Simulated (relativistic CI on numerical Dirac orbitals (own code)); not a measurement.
One change at a time: Mt LXIX

Base calculation: Dirac-Coulomb-Breit CI, separate exchange-only KLI orbitals for each configuration, QED by a radiative potential, unscaled Slater integrals.

Configuration list (outside the closed core [Ar] 3d10): 4s²4p⁶4d⁵, 4s²4p⁶4d⁴4f, 4s²4p⁵4d⁶, 4s²4p⁵4d⁵4f, 4s4p⁶4d⁶, 4s4p⁶4d⁵4f, 4s²4p⁶4d³4f5s, 4s²4p⁶4d⁴5s, 4s²4p⁶4d⁴5p, 4s²4p⁶4d⁴5d, 4s²4p⁵4d⁵5s, 4s²4p⁶4d⁴5f, 4s²4p⁶4d³5s5p, 4s²4p⁶4d⁴5g, 4s4p⁶4d⁴4f5s, 4p⁶4d⁶4f, 4s²4p⁶4d⁴6s, 4p⁶4d⁷, 4p⁵4d⁸, 4p⁵4d⁷4f, 4s²4p⁶4d³5s², 4s²4p⁶4d²4f5s², 4s²4p⁵4d³4f5s², 4s4p⁶4d³4f5s². Double excitations out of closed p, d and f shells are left out; levels of such configurations are missing from the list, as are those of other unlisted configurations, and high levels can miss mixing partners. These lack a partner that the ground configuration has and come out too high: 4s²4p⁵4d⁵5s.

Variants: (1) Breit term removed. Shifts of the energy above 4s²4p⁶4d⁵ ²D5/2, in cm⁻¹, for the lowest level and the first level of each name with at least 55 % of one term (blank where a level changes its place among those of its configuration and J or its character, or is not in the variant):

```csv
Level,Base,Δ(1)
4s²4p⁶4d⁵ ²D5/2,0,0
4s²4p⁶4d⁵ ²D3/2,1293164,+15167
4s²4p⁶4d⁵ ⁴G9/2,2164870,+38467
4s²4p⁶4d⁵ ²I13/2,2183688,+44856
4s²4p⁶4d⁵ ⁴D1/2,2195771,+32211
4s²4p⁶4d⁵ ²G7/2,2253967,+38226
4s²4p⁶4d⁵ ⁴F5/2,2269619,+32982
4s²4p⁶4d⁵ ²P3/2,2440200,+32370
```

At this charge energies of transitions that change n are usually good to better than 1 %, and those within a shell (Δn = 0) to a few per cent.

Ionisation energy from the two ground configurations alone: base 4923.68 eV; Breit term removed 4927.18 eV. The NIST ASD value (theoretical) is 4920 eV.

LS names give the leading component of a level, which can be under half, so a name can repeat, a term be missing and a line seem to break the LS rules.

Of two timed runs behind this, the shorter needed 8.5 s of wall time and the longer 9.4 s, on one thread of Intel Xeon 6975P-C (Granite Rapids). The hosts were shared, so the times are rough.
